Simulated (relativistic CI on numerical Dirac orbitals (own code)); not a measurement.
Slater and spin-orbit integrals, Pa XVIII

Calculated at this level of theory: Dirac-Coulomb-Breit CI, separate exchange-only KLI orbitals for each configuration, a model potential for QED, unscaled Slater integrals (own radial code, finite nucleus).

Slater integrals F^k, G^k are unscaled and averaged over j, outside the closed core [Kr] 4d10 4f14; ζ comes from projecting the Hamiltonian with its Breit term on Σ l·s of the shell.

- 5s2 5p6 5d6: F^2(5d,5d) = 126960, F^4(5d,5d) = 87426, ζ(5d) = 28215 cm⁻¹; <r>(5d) = 0.8296, <r^2>(5d) = 0.7731 (bohr units).
- 5s2 5p6 5d5 5f: F^2(5d,5d) = 127110, F^4(5d,5d) = 87525, ζ(5d) = 28443, F^2(5d,5f) = 112060, F^4(5d,5f) = 75528, G^1(5d,5f) = 137780, G^3(5d,5f) = 87468, G^5(5d,5f) = 63456, ζ(5f) = 3427.2 cm⁻¹; <r>(5d) = 0.8282, <r^2>(5d) = 0.7707, <r>(5f) = 0.9755, <r^2>(5f) = 1.078 (bohr units).
- 5s2 5p5 5d7: ζ(5p) = 291780, F^2(5d,5d) = 127090, F^4(5d,5d) = 87517, F^2(5p,5d) = 132310, G^1(5p,5d) = 163740, G^3(5p,5d) = 104290, ζ(5d) = 28425 cm⁻¹; <r>(5p) = 0.7337, <r^2>(5p) = 0.6026, <r>(5d) = 0.8285, <r^2>(5d) = 0.7711 (bohr units).

Task: Give the Racah parameters of the d shell in 5s2 5p6 5d6.

Result: B = F²/49 − 5F⁴/441 = 1600 cm⁻¹ and C = 35F⁴/441 = 6939 cm⁻¹.

In this model ζ of a weakly bound d, f or g electron outside closed shells comes out too small, for d by up to a factor of two or three and at times with the wrong sign; that of an outer p electron is too small as well.

Averages of the first 10 configurations, taken without configuration mixing, which lowers the lowest level and can move excited configurations by several eV; other configurations of the list can lie among them:

```tsv
Configuration	Parity	States	Average energy above the lowest level (eV)
5s2 5p6 5d6	even	210	17.0
5s2 5p6 5d5 5f	odd	3528	132.8
5s2 5p5 5d7	odd	720	140.5
5s2 5p6 5d5 6s	even	504	109.7
5s2 5p4 5d8	even	675	266.0
5s2 5p6 5d5 5g	even	4536	226.2
5s2 5p6 5d5 6p	odd	1512	147.3
5s 5p6 5d7	even	240	243.7
5s2 5p6 5d4 6s2	even	210	205.6
5s2 5p6 5d4 5f 6s	odd	5880	227.0
```

Run time: the calculation behind this took 4.3 s of wall time on one thread (processor not recorded).
